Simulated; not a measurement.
Candidate structures and what became of them. [SnH2F]−. Multiplicity 1 throughout.

The numbers are results of PBE-D3(BJ)/def2-TZVPD with def2 ECPs, restricted as run, not measurements.

```csv
,start,first stationary point,final structure,point group,ΔE (kcal/mol)
A,trigonal planar,"first-order saddle (C2v; planar with angles of 109°, 109° and 142°; against the end: H–Sn 1.68 against 1.83 Å; F–Sn 2.02 against 2.07 Å; corresponding bond angles differing by up to 52°)","same bonds, pyramidal, angles summing to 280°",Cs,0.0
B,"pyramidal, angles summing to 284°",minimum,"same bonds, pyramidal, angles summing to 280°",Cs,0.0
C,"T-shaped, trans F/H","first-order saddle (Cs; planar, a bent T with H on the stem, trans F/H; against the end: H–Sn 1.81/2.05 against 1.83 Å; F–Sn 2.23 against 2.07 Å; sorted bond angles differing by up to 70°)","same bonds, pyramidal, angles summing to 280°",Cs,0.0
D,"T-shaped, trans H/H","first-order saddle (C2v; planar with angles of 109°, 109° and 142°; against the end: H–Sn 1.68 against 1.83 Å; F–Sn 2.02 against 2.07 Å; corresponding bond angles differing by up to 52°)","same bonds, pyramidal, angles summing to 280°",Cs,0.0
```

A symmetric start tends to keep its symmetry and may stop on a saddle point; such points were followed down their imaginary modes. ΔE is the electronic energy of the final structure above the lowest one found. Bonds are judged by distance (1.2 times the sum of covalent radii, 1.32 for bridging hydrogen, 1.5 where pieces are held stiffly; atoms across a flat four-ring of two O, N, S or halogen bridges, and doubly bridged s-block atoms, are not joined). A few starts can't show that the lowest structure is among them.
